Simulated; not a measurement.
Values are calculated unless marked as measured or tabulated.
Excited configurations of Rn I: one electron is placed in a higher orbital outside [Hg] 6p5. The ground configuration is [Rn]. Level of theory: scalar-relativistic Kohn-Sham, BLYP, spin-polarised, spherical densities, point nucleus; open shells are filled with parallel spins first (spin-orbit coupling, left out, can overturn this in heavy ions) (a radial shooting solver on a logarithmic mesh with Libxc functionals). Excitation = E - E(ground); binding = E(ion) - E, where the ion is the core of charge +1; n* = 1/sqrt(2 binding) in atomic units, and the quantum defect is n - n*.

outer orbital	excitation (eV)	binding (eV)	n*	quantum defect	<r> (bohr)
6d	9.325	2.107	2.541	3.459	6.947
7s	7.445	3.987	1.847	5.153	5.583
7p	9.072	2.360	2.401	4.599	8.063
7d	10.165	1.267	3.277	3.723	14.13

The Delta-SCF ionisation energy is 11.431 eV (NIST Atomic Spectra Database: 10.749 eV, measured). Self-interaction in the functional shifts the binding energies and quantum defects, so they are the method's values and not measured ones. Open shells are spherical and high-spin; term and fine-structure splittings are not resolved. Spin-orbit splitting is averaged out at the scalar-relativistic level.

Timing: 6 timed runs behind this took 0.34 to 0.65 s of wall time each (median 0.36 s), on one thread (processor not recorded).
